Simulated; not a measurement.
Problem. Charge is removed step by step from the 2p down level of the germanium ion Ge22+, starting from [He] 2s2 2p(up 3, down 3). Method: scalar-relativistic Kohn-Sham, r2SCAN, spin-polarised, spherical densities, finite nucleus; meta-GGA in the generalised Kohn-Sham scheme; Fermi nuclear charge, rms radius 4.0742 fm; computed with a radial shooting solver on a logarithmic mesh with Libxc functionals. At the starting occupation the eigenvalue is -2137.1 eV. Estimate the energy to remove one whole electron from this level, the eigenvalue at the end, and how far E(n) bends from a straight line.

Solution. Delta-SCF 2195.9 eV; final eigenvalue -2255.4 eV; the deviation from the straight line is -14.801 eV at 0.5 electron removed, the largest on the grid computed. Slater's transition state (half an electron removed) gives 2196.3 eV. Integrating minus the eigenvalue over the occupation (Janak's theorem) gives 2196.3 eV. In this scalar-relativistic scheme the density is built from large components alone, so the theorem holds only approximately. The mean slope of the eigenvalue, de/dn, is 118 eV per electron. Ionisation energy of Ge22+ in the NIST Atomic Spectra Database: 2178.2 eV (measured).

Cost: 5 timed runs behind this needed 0.07 s of wall time each, on one thread (processor not recorded).
